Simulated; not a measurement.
## Ligand exchange: CH7ClSi2 + NaOH → CH8OSi2 + NaCl

Species: CH7ClSi2 `C[SiH2][SiH2]Cl`, singlet; NaOH `[OH][Na]`, singlet; CH8OSi2 `C[SiH2][SiH2]O`, singlet; NaCl, singlet. The partners trade Cl for OH: Si–Cl and Na–OH bonds give way to Si–OH and Na–Cl.

Shapes, held fixed at every level: PBE0-D4/def2-TZVP. Flexible molecules stand in one conformer, not always the lowest. Programs: an electronic-structure code. Electronic energies: no zero-point or thermal term.

```json
{"level": "HF/def2-TZVPP", "kind": "Hartree–Fock", "ΔE (kJ/mol)": "-168.5", "less CCSD(T)/def2-TZVPP": "-30.4"}
{"level": "r2SCAN-D4/def2-TZVPP", "kind": "meta-GGA", "ΔE (kJ/mol)": "-138.2", "less CCSD(T)/def2-TZVPP": "-0.1"}
{"level": "PBE0-D4/def2-TZVPP", "kind": "global hybrid", "ΔE (kJ/mol)": "-137.1", "less CCSD(T)/def2-TZVPP": "+1.0"}
{"level": "wB97M-V/def2-TZVPP", "kind": "range-separated hybrid", "ΔE (kJ/mol)": "-138.1", "less CCSD(T)/def2-TZVPP": "0.0"}
{"level": "B2PLYP/def2-TZVPP", "kind": "double hybrid", "ΔE (kJ/mol)": "-137.7", "less CCSD(T)/def2-TZVPP": "+0.4"}
{"level": "CCSD/def2-TZVPP", "kind": "coupled cluster or CI", "ΔE (kJ/mol)": "-141.6", "less CCSD(T)/def2-TZVPP": "-3.5"}
{"level": "CCSD(T)/def2-TZVPP", "kind": "coupled cluster or CI", "ΔE (kJ/mol)": "-138.1", "less CCSD(T)/def2-TZVPP": "0.0"}
```

The highest level, CCSD(T)/def2-TZVPP, gives ΔE = -138.1 kJ/mol; the levels span -168.5 to -137.1. The column of differences is taken from that level and isn't an error. No measured value is set beside it here. Correlated rows may include outer-core shells of Na, which these sets cover unevenly.

Time and hardware: 22 timed runs behind this (inputs of 2 to 12 atoms) took 0.4 s to 1.8 min of wall time each (median 3.8 s), on 2 to 4 threads of AMD EPYC 7R13 or Arm Neoverse V2 (where recorded). Among them: PBE0-D4/def2-TZVPP single point (4 runs), 0.4 to 4.2 s each; CCSD(T)/def2-TZVPP single point (4 runs), 0.55 s to 1.8 min each. The times give a sense of scale, and aren't a controlled comparison. Some hosts were shared, so the times are rough. The program was a development build.
